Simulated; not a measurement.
Reactions of FH₄IOSi₂, SMILES `O[SiH](F)[SiH2]I`.

Isolated molecules relaxed with PBE0-D4/def2-TZVP; ΔE leaves out vibrations. CBS: MP2 limit from def2 TZ/QZ plus the TZ coupled-cluster correction, frozen cores. This one scheme is used for every species, atoms too. Functionals use def2-TZVPP. Open shells (•) are unrestricted, without spin–orbit coupling. Spin–orbit coupling would lower the free atoms: a little for F, O, Si; strongly for I. def2 core potentials past Kr. Bonds to I are less sure, by a few kJ/mol each and by 10 to 20 or more in all where they break to atoms, as the def2 sets lack core-valence functions. One conformer a species, not always the lowest.

| reaction | B2PLYP (kJ/mol) |
| --- | --- |
| `O[SiH](F)[SiH2]I` + HCl → `O[SiH](F)[SiH2]Cl` + HI | -5 |
| `O[SiH](F)[SiH2]I` + NH₃ → `N[SiH2][SiH](O)F` + HI | 49 |
| `O[SiH](F)[SiH2]I` + H–F → `F[SiH2]I` + `O[SiH2]F` | -147 |
| `O[SiH](F)[SiH2]I` + CH₃OH → `CO[SiH2][SiH](O)F` + HI | 3 |
| `O[SiH](F)[SiH2]I` + `C=C` → `C=C[SiH2]I` + `O[SiH2]F` | -15 |
| `O[SiH](F)[SiH2]I` + `O[SiH](O)S` → `O[SiH](O)S[SiH](O)F` + `[SiH3]I` | -88 |
| `O[SiH](F)[SiH2]I` → F• + 4 H• + I• + O• + 2 Si• | 2964 |
| `O[SiH](F)[SiH2]I` → `O[SiH](F)I` + `[SiH2]` | 218 |
| `O[SiH](F)[SiH2]I` + `FCC1CO1` → `FC[SiH2]I` + `O[Si@@H](F)[C@@H]1CO1` | -7 |
| `O[SiH](F)[SiH2]I` + H₂S → `O[SiH](F)[SiH2]S` + HI | 30 |

Q: Give the CCSD(T)/CBS values in the same order. (Best estimate.)

A: Computed: 2, 58, -132, 14, -11, -87, 3041, 227, -5, 35 kJ/mol.

Largest T1 diagnostic: 0.014, for `[SiH2]`.

Wall times of runs on species here (2 to 13 atoms): PBE0-D4/def2-TZVPP single point (23 runs), 0.15 to 9.5 s each on 2 to 4 threads, plus one NVIDIA H100 GPU for 2 of the runs; PBE0-D4/def2-TZVP vibrational analysis (17 runs), 0.9 s to 6.1 min each on 2 to 4 threads. They ran on various AMD EPYC, Arm Neoverse and Intel Xeon processors (where recorded). Some hosts and some GPUs were shared with other jobs. The program was a development build.
